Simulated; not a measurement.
Task: These are the eigenvalues of the occupied orbitals of an atom or ion with whole-number occupations (eV). Method: Dirac Kohn-Sham, PBE, spin-unpolarised, spherical densities, finite nucleus; Fermi nuclear charge, rms radius of each element as measured or else 0.836 A^(1/3) + 0.57 fm; computed with a radial shooting solver on a logarithmic mesh with Libxc functionals.

| orbital | eigenvalue |
|---|---|
| 1s1/2 | -145359.4 |
| 2s1/2 | -30642.28 |
| 2p1/2 | -29785.06 |
| 2p3/2 | -23935.28 |
| 3s1/2 | -10234.18 |
| 3p1/2 | -9843.161 |
| 3p3/2 | -8433.163 |
| 3d3/2 | -7832.177 |
| 3d5/2 | -7559.265 |
| 4s1/2 | -4691.700 |
| 4p1/2 | -4513.633 |
| 4p3/2 | -4050.530 |
| 4d3/2 | -3780.917 |
| 4d5/2 | -3690.733 |

Which element is it, and in what charge state? The configuration may be excited. Open shells, if any, fill j = l - 1/2 first.

Result: Z = 100, fermium, charge +58: Fm58+ in [Kr] 4d6. The list shows which subshells hold electrons but not how many an open one holds; the 1s level, -5341.9 hartree, gives Z - s = 103.4 by -(Z - s)^2/2, which with screening and relativity narrows Z to a few neighbours, and the depths of the outer levels then fix element, charge and occupations together.

Cost: the run behind this took 0.11 s of wall time on one thread (processor not recorded).
